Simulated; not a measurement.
Initial-state core-level shifts of the astatine ion At+ when its valence configuration changes from [Hg] 6p4. All-electron calculation, scalar-relativistic Kohn-Sham, PBE, spin-unpolarised, spherical densities, finite nucleus; Fermi nuclear charge, rms radius 5.5391 fm. Program: a radial shooting solver on a logarithmic mesh with Libxc functionals. Shifts are changes of the shell-averaged eigenvalues in eV (positive: less bound); the change of the density at the nucleus, which sets a Mossbauer isomer shift, is in e/bohr^3, on a base of 3.807e+06.

valence	1s	2p	3p	5s	density at nucleus
[Xe] 4f14 5d9 6s2 6p5	-7.000	-7.258	-7.090	-6.217	+114.3
[Xe] 4f14 5d10 6s1 6p5	-1.792	-1.757	-1.776	-1.744	-474.2
[Xe] 4f14 5d8.5 6s2 6p5.5	-10.528	-10.924	-10.663	-9.307	+172.4
[Xe] 4f13.5 5d10 6s2 6p4.5	-11.521	-12.292	-13.514	-5.645	+197.4
[Xe] 4f14 5d9.5 6s2 6p4.5	-3.491	-3.617	-3.537	-3.115	+56.8
[Xe] 4f14 5d10 6s1.5 6p4.5	-0.903	-0.885	-0.895	-0.879	-234.3
[Xe] 4f13.5 5d9.5 6s2 6p5	-15.065	-15.969	-17.103	-8.773	+255.5
[Xe] 4f13 5d9.5 6s2 6p5.5	-26.824	-28.530	-30.890	-14.453	+457.9
[Xe] 4f13.5 5d9.5 6s1.5 6p5.5	-15.939	-16.827	-17.970	-9.619	+0.2

Timing: 10 timed runs behind this needed 0.16 to 0.17 s of wall time each (median 0.17 s), on one thread (processor not recorded).
